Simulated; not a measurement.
Reactions of BGeH₅Se (`B[Se][GeH3]`).

Computed with an electronic-structure code on PBE0-D4/def2-TZVP structures; ΔE is electronic, products minus reactants. CBS: MP2 limit from def2 TZ/QZ plus the TZ coupled-cluster correction, frozen cores. This one scheme is used for every species. Open shells (•) are unrestricted, without spin–orbit coupling. For Ge, Se outer-core shells are correlated without core-valence functions, which leaves a few kJ/mol of doubt a bond. Scalar relativity is left out up to krypton. Each species was taken in one conformer, which may not be the lowest.

Problem. Order these by ΔE at CCSD(T)/CBS, lowest first. (Best estimate.)
A. `B[Se][GeH3]` + CH₄ → `C[Se][GeH3]` + BH₃
B. `B[Se][GeH3]` + `F[SiH2][SiH](F)S` → `F[SiH](S)[GeH3]` + `B[Se][SiH2]F`
C. `B[Se][GeH3]` + `O[SiH2]F` → `F[SiH2][O][GeH3]` + `B[SeH]`
D. `B[Se][GeH3]` + `C[SiH3]` → `B[Se][SiH2]C` + GeH₄
E. `B[Se][GeH3]` + ethylene → `C=C[Se][GeH3]` + BH₃
F. `B[Se][GeH3]` → `[BH2]`• + `[GeH3][Se]`•
G. `B[Se][GeH3]` + SiH₄ → `[SiH3][Se][GeH3]` + BH₃
H. `B[Se][GeH3]` + `CNCCN` → `BNCCN` + `C[Se][GeH3]`

Solution. H (-21.4 kcal/mol), B (-8.1 kcal/mol), D (-2.3 kcal/mol), C (+4.0 kcal/mol), G (+7.5 kcal/mol), E (+32.6 kcal/mol), A (+36.4 kcal/mol), F (+106.6 kcal/mol).

Largest T1 diagnostic: 0.013, for `B[SeH]`.

Wall times of runs on species here (3 to 15 atoms): PBE0-D4/def2-TZVP relaxation (21 runs), 0.85 to 89 s each; PBE0-D4/def2-TZVP vibrational analysis (16 runs), 1.7 s to 3.2 min each. They ran on 2 to 4 threads of various AMD EPYC, Arm Neoverse and Intel Xeon processors (where recorded). Some hosts were shared, so the times are rough. The program was a development build.
